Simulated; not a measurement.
Reactions of C₂H₃BCl₂O₂, SMILES `CC(=O)OB(Cl)Cl`.

Program: an electronic-structure code. Geometries: PBE0-D4/def2-TZVP. ΔE: electronic, gas phase. CCSD(T)/CBS is the MP2 limit (def2-TZVPP, def2-QZVPP) plus CCSD(T) − MP2 in def2-TZVPP, frozen cores. This one scheme is used for every species. DFT in def2-TZVPP. No spin–orbit coupling; open shells (•) take unrestricted orbitals. For Ge, Se outer-core shells are correlated without core-valence functions, which leaves a few kJ/mol of doubt a bond. Scalar relativity is left out up to krypton. Each species was taken in one conformer, which may not be the lowest.

| reaction | B2PLYP (kJ/mol) | CCSD(T)/CBS(def2) (kJ/mol) |
| --- | --- | --- |
| `CC(=O)OB(Cl)Cl` + CH₃NH₂ → `CNB(Cl)Cl` + `CC(=O)O` | -52 | -52 |
| `CC(=O)OB(Cl)Cl` + `FB(F)[Si](F)(F)F` → `F[Si](F)(F)B(Cl)Cl` + `CC(=O)OB(F)F` | -10 | -12 |
| `CC(=O)OB(Cl)Cl` + CH₃SH → `CSB(Cl)Cl` + `CC(=O)O` | 7 | 4 |
| `CC(=O)OB(Cl)Cl` → `C[C]=O`• + `[O]B(Cl)Cl`• | 400 | 425 |
| `CC(=O)OB(Cl)Cl` + `[SiH3][GeH2][SiH3]` → `[SiH3][GeH2][B](Cl)Cl` + `CC(=O)O[SiH3]` | 28 | 24 |
| `CC(=O)OB(Cl)Cl` + `N=C=O` → `O=C=NB(Cl)Cl` + `CC(=O)O` | -15 | -10 |
| `CC(=O)OB(Cl)Cl` + NH₃ → `NB(Cl)Cl` + `CC(=O)O` | -41 | -38 |
| `CC(=O)OB(Cl)Cl` + H₂ → `CC(=O)OBCl` + HCl | 45 | 47 |
| `CC(=O)OB(Cl)Cl` + `C[Se][SiH2]Cl` → `C[Se]B(Cl)Cl` + `CC(=O)O[SiH2]Cl` | -9 | -12 |
| `CC(=O)OB(Cl)Cl` + `OBCl` → `CC(=O)OBCl` + `OB(Cl)Cl` | -5 | -5 |

Largest T1 diagnostic: 0.019, for `C[C]=O`•.

Wall-clock times of runs on species here (2 to 11 atoms): PBE0-D4/def2-TZVPP single point (26 runs), 0.05 to 5.5 s each on 2 to 4 threads, plus one NVIDIA H100 GPU for one of the runs; PBE0-D4/def2-TZVP vibrational analysis (25 runs), 0.15 s to 4 min each on 2 to 4 threads. They ran on various AMD EPYC, Arm Neoverse and Intel Xeon processors (where recorded). Some hosts and some GPUs were shared, and the program was a development build.
